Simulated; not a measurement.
Species: neutral roentgenium. Configuration: [Hg] 5f14 6p5 6d10 7s1 6f1 (a chosen configuration; the ground configuration is not known).

Method: Dirac Kohn-Sham, RPBE, spin-unpolarised, spherical densities, point nucleus; open shells are shared between the two j in proportion to 2j + 1; computed with a radial shooting solver on a logarithmic mesh with Libxc functionals.

Energy parts (eV):
part                       energy
total                 -1261125.15
kinetic                1824403.77
electron-nucleus      -3516012.27
Hartree                 449372.56
exchange-correlation    -18889.20

Orbitals (lengths in bohr, moments of r in powers of bohr; <r^-3> diverges for s and p1/2; r(max) is where P^2 peaks):
orbital      occ.  eigenvalue (eV)    <1/r>     <r^-3>    r(max)      <r^2>
1s1/2           2        -188180.9    187.6          -  0.005325  0.0001432
2s1/2           2        -38076.96    49.95          -   0.03499   0.002043
2p1/2           2        -36853.63    49.51          -   0.02306   0.001332
2p3/2           4        -26497.71    28.44      71520   0.03496   0.002485
3s1/2           2        -10167.49    17.40          -    0.1009    0.01353
3p1/2           2        -9628.979    17.19          -   0.09212    0.01190
3p3/2           4        -7129.115    11.57      19350    0.1152    0.01791
3d3/2           4        -6376.480    11.47       3504   0.08714    0.01312
3d5/2           6        -5947.307    10.64       2350   0.09277    0.01463
4s1/2           2        -2889.370    7.361          -    0.2237    0.06101
4p1/2           2        -2637.805    7.208          -    0.2186    0.05958
4p3/2           4        -1928.550    5.302       5649    0.2609    0.08385
4d3/2           4        -1563.746    5.134      998.7    0.2469    0.07973
4d5/2           6        -1448.875    4.836      645.8    0.2578    0.08663
4f5/2           6        -969.8304    4.621      175.1    0.2111    0.07449
4f7/2           8        -936.1844    4.510      158.8    0.2156    0.07752
5s1/2           2        -745.1512    3.379          -    0.4466     0.2373
5p1/2           2        -635.8492    3.250          -    0.4522     0.2481
5p3/2           4        -434.8349    2.513       1593    0.5321     0.3461
5d3/2           4        -283.1252    2.309      253.3    0.5509     0.3928
5d5/2           6        -254.6986    2.186      160.3    0.5735     0.4277
5f5/2           6         -76.8696    1.805      31.53    0.6210     0.6060
5f7/2           8         -71.0248    1.758      28.05    0.6336     0.6360
6s1/2           2        -137.2772    1.489          -    0.8893     0.9997
6p1/2     1.66667         -99.0894    1.366          -    0.9385      1.159
6p3/2     3.33333         -58.2434    1.047      300.2     1.135      1.764
6d3/2           4         -17.1129   0.7795      28.90     1.374      3.198
6d5/2           6         -14.0262   0.7201      16.78     1.459      3.734
6f5/2    0.428571          -0.4459  0.06419  0.0004782     16.39      317.9
6f7/2    0.571429          -0.4458  0.06418  0.0004738     16.39      317.9
7s1/2           1         -15.7168   0.5417          -     2.067      6.365

The highest occupied level is 6f7/2 at -0.446 eV. Summed over all electrons, <r^2> = 387.3 bohr^2, which gives a Langevin (diamagnetic) susceptibility term of -307 x 10^-6 cm^3/mol. The density falls to 0.001 e/bohr^3 at r = 4.05 bohr.

Timing: the run behind this took 0.46 s of wall time on one thread (processor not recorded).
